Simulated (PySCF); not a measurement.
Computed properties of cyclopentadiene (C5H6), SMILES C1=CCC=C1

C₅H₆, SMILES C1=CCC=C1. The structure is a stationary point at PBE0-D3(BJ)/def2-SVP. The ring is rigid and has a single conformer. All values are computed for the isolated molecule unless a solvent is named; none is compared with measurement here.

**Structure.** The optimised structure has a planar ring and C2v symmetry. All 27 harmonic modes at PBE0-D3(BJ)/def2-SVP (PySCF) are real, so it is a minimum. With heavy atoms numbered as in [CH:1]1=[CH:2][CH2:3][CH:4]=[CH:5]1, the shortest bond between them is C1–C2 at 1.350 Å and the longest C2–C3 at 1.495 Å.

**Vibrations.** The strongest infrared lines (harmonic, unscaled, degenerate partners summed) lie at 682 cm⁻¹ (63 km/mol, H 82 %, C 18 %), 1365 cm⁻¹ (29 km/mol, H 90 %, C 10 %), 903 cm⁻¹ (27 km/mol, C 52 %, H 48 %). The softest mode is at 334 cm⁻¹ and the zero-point energy is 58.3 kcal/mol.

**Electronic structure.** PBE0/def2-TZVP (PySCF) places the frontier levels at -6.32 and -0.53 eV, a gap of 5.79 eV, and gives a dipole moment of 0.49 D and a mean polarisability of 54.9 bohr³.

**Excitations.** TDDFT-CAM-B3LYP/def2-SVPD (PySCF) has S1 at 5.18 eV (240 nm, f = 0.086, bright); the most intense of the 10 singlets computed lies at 5.18 eV (f = 0.09). T1 (TDA) is at 3.09 eV. No vertical singlet excitation falls in the visible range (under 3.1 eV).

**NMR.** GIAO shifts at B3LYP/pcSseg-1 (PySCF) (non-relativistic, atoms alike by connectivity averaged): ¹³C from 46.8 to 143.6 ppm against TMS; ¹H from 3.3 to 6.9 ppm against TMS.
